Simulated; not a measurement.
C$_{3}$H$_{8}$NO, doublet, at a GFN2-xTB geometry of the parent state (a state made from the parent by changing its charge; the spin is typed, not shown lowest); the program with CAM-B3LYP/STO-3G.

The program was given this input:
Input:
```yaml
crystal:
  periodic: [false, false, false]
  atoms:
    - {symbol: C, position_ang: [-0.45593140, 1.59021438, -0.29242627]}
    - {symbol: N, position_ang: [-0.24511535, 0.31638852, 0.42927954]}
    - {symbol: C, position_ang: [-1.30259318, -0.67131569, 0.13767971]}
    - {symbol: C, position_ang: [1.13289152, -0.23058456, 0.08481430]}
    - {symbol: O, position_ang: [1.25585418, -1.29125638, -0.38702019]}
    - {symbol: H, position_ang: [-0.43899696, 1.40769852, -1.36618882]}
    - {symbol: H, position_ang: [0.32074346, 2.31103449, -0.04154625]}
    - {symbol: H, position_ang: [-1.42310679, 2.01353076, -0.02598417]}
    - {symbol: H, position_ang: [-0.24897950, 0.51546674, 1.43885552]}
    - {symbol: H, position_ang: [-1.31223610, -0.89196743, -0.92867246]}
    - {symbol: H, position_ang: [-1.11147160, -1.59697448, 0.67834891]}
    - {symbol: H, position_ang: [-2.27288452, -0.27783238, 0.43159418]}
    - {symbol: H, position_ang: [1.90970456, 0.50449036, 0.32439139]}
basis:
  gaussian:
    orbitals: STO-3G
hamiltonian:
  xc: cam_b3lyp
magnetization: {spin_polarized: true, initial_magnetization: 1}
```

The log (banner, timings and long lists left out):

```
Functional definition: CAM-B3LYP
472 factors; integrals over basis functions are off by at most 3.2e-5 eV
182 factors; integrals over basis functions are off by at most 2.7e-6 eV
mean field evaluation 1: about -6678.6760 eV, gradient 2.4e1 eV
mean field evaluation 2: about -6672.7628 eV, gradient 4.5e1 eV
mean field evaluation 4: about -6682.6015 eV, gradient 1.1e0 eV
mean field evaluation 8: about -6682.5894 eV, gradient 3.4e-2 eV
mean field evaluation 16: about -6682.5895 eV, gradient 3.1e-5 eV
mean field -6682.58945261 eV, -245.5806327616 hartree, gradient 3.0e-5 eV, S^2 0.751208; 0 other end points of the search recorded, 0 dependent functions left out
reference -6682.58954396 eV, -245.5806361185 hartree; 21, 20 occupied and 12, 13 virtual orbitals, 472 factors
Total energy: -6682.58954396 eV, -245.5806361185 hartree
```
